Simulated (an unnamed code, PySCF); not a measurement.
Mean bond length (Å) of eight silicon and germanium compounds: PBE-D3(BJ) beside ωB97X-D3(BJ), computed with the unnamed code and PySCF for isolated molecules in the bases named; differences from unrounded values. The eight are the first of their class met in an unordered collection, after screening for sound electronic states; none was chosen by its value. Each level has its own optimised geometry.

```tsv
molecule	basis	ωB97X-D3(BJ)
GeH7NSi2, SMILES [SiH2]1[SiH2][NH][GeH2]1	def2-SVP	1.673
C₅H₈Si, SMILES C#C[C@@H]1C[C@@H]1[SiH3]	def2-SVP	1.357
C₂H₆F₂Si, SMILES F[C@H](C)[SiH2]F	def2-SVP	1.382
CH5FGeO, SMILES C[O][GeH2][F]	def2-SVP	1.411
CH10O2Si3, SMILES C[Si@H]([Si@@H]([SiH3])O)O	def2-SVP	1.508
CH₆F₂OSi₂, SMILES OC([SiH2]F)[SiH2]F	def2-SVP	1.498
(silylamino)silyloxymethane (CH9NOSi2), SMILES O([SiH2]N[SiH3])C	def2-SVP	1.410
CH3Cl2NSi2, SMILES Cl[Si]1(Cl)C=N[SiH2]1	def2-SVP	1.725
```

Q: Estimate the PBE-D3(BJ) values and say how PBE-D3(BJ) differs from ωB97X-D3(BJ) over the set. (Estimate from the structure and the level; the computed values follow.)

A: 
```csv
molecule,PBE-D3(BJ),difference
"GeH7NSi2, SMILES [SiH2]1[SiH2][NH][GeH2]1",1.690,0.017
"C₅H₈Si, SMILES C#C[C@@H]1C[C@@H]1[SiH3]",1.366,0.009
"C₂H₆F₂Si, SMILES F[C@H](C)[SiH2]F",1.392,0.010
"CH5FGeO, SMILES C[O][GeH2][F]",1.424,0.014
"CH10O2Si3, SMILES C[Si@H]([Si@@H]([SiH3])O)O",1.522,0.013
"CH₆F₂OSi₂, SMILES OC([SiH2]F)[SiH2]F",1.511,0.013
"(silylamino)silyloxymethane (CH9NOSi2), SMILES O([SiH2]N[SiH3])C",1.422,0.012
"CH3Cl2NSi2, SMILES Cl[Si]1(Cl)C=N[SiH2]1",1.746,0.021
```
PBE-D3(BJ) lies below ωB97X-D3(BJ) in 0 and above it in 8 of the eight; the mean signed difference is 0.014 and the largest 0.021 Å.
